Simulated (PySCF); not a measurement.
Correlation energy of Fr (francium, neutral)

[Rn] 7s1, 2S determinant. Calculation: PySCF 2.14, in ANO-RCC-VTZP; the spin-free X2C one-electron Hamiltonian (Gaussian nucleus). Frozen: [Xe] 4f14 5d10; 9 electrons correlated.

```json
{"level": "CCSD", "correlation energy (mhartree)": "-165.30"}
{"level": "(T)", "correlation energy (mhartree)": "-4.86"}
{"level": "CCSD(T)", "correlation energy (mhartree)": "-170.16"}
```

Diagnostics: T1 = 0.0081, D1 = 0.0323, largest double amplitude 0.036.

Cost of the coupled-cluster step: roughly 9 core-seconds, for 9 correlated electrons.

Iterations:

```
CC2 = 0
CCSD nocc = (np.int64(5), np.int64(4)), nmo = (58, 58)
frozen orbitals [[0, 1, 2, 3, 4, 5, 6, 7, 8, 9, 10, 11, 12, 13, 14, 15, 16, 17, 18, 19, 20, 21, 22, 23, 24, 25, 26, 27, 28, 29, 30, 31, 32, 33, 34, 35, 36, 37, 38], [0, 1, 2, 3, 4, 5, 6, 7, 8, 9, 10, 11, 12, 13, 14, 15, 16, 17, 18, 19, 20, 21, 22, 23, 24, 25, 26, 27, 28, 29, 30, 31, 32, 33, 34, 35, 36, 37, 38]]
max_cycle = 100
direct = 0
conv_tol = 1e-08
conv_tol_normt = 1e-06
diis_space = 8
diis_start_cycle = 0
Init t2, MP2 energy = -0.150314565287735
Init E_corr(UCCSD) = -0.15031456530064
cycle = 1  E_corr(UCCSD) = -0.161751381914576  dE = -0.0114368166  norm(t1,t2) = 0.0383268
cycle = 2  E_corr(UCCSD) = -0.164523639532565  dE = -0.00277225762  norm(t1,t2) = 0.00982254
cycle = 3  E_corr(UCCSD) = -0.165347718360086  dE = -0.000824078828  norm(t1,t2) = 0.0034573
cycle = 4  E_corr(UCCSD) = -0.165316320038472  dE = 3.13983216e-05  norm(t1,t2) = 0.000426041
cycle = 5  E_corr(UCCSD) = -0.165302206779261  dE = 1.41132592e-05  norm(t1,t2) = 9.14468e-05
cycle = 6  E_corr(UCCSD) = -0.165302419874925  dE = -2.13095665e-07  norm(t1,t2) = 1.19571e-05
cycle = 7  E_corr(UCCSD) = -0.165302505485165  dE = -8.56102401e-08  norm(t1,t2) = 2.10693e-06
cycle = 8  E_corr(UCCSD) = -0.165302495503658  dE = 9.98150704e-09  norm(t1,t2) = 5.08235e-07
UCCSD converged
E(UCCSD) = -24257.69432675677  E_corr = -0.1653024955036583
UCCSD(T) correction = -0.0048627148905566
```
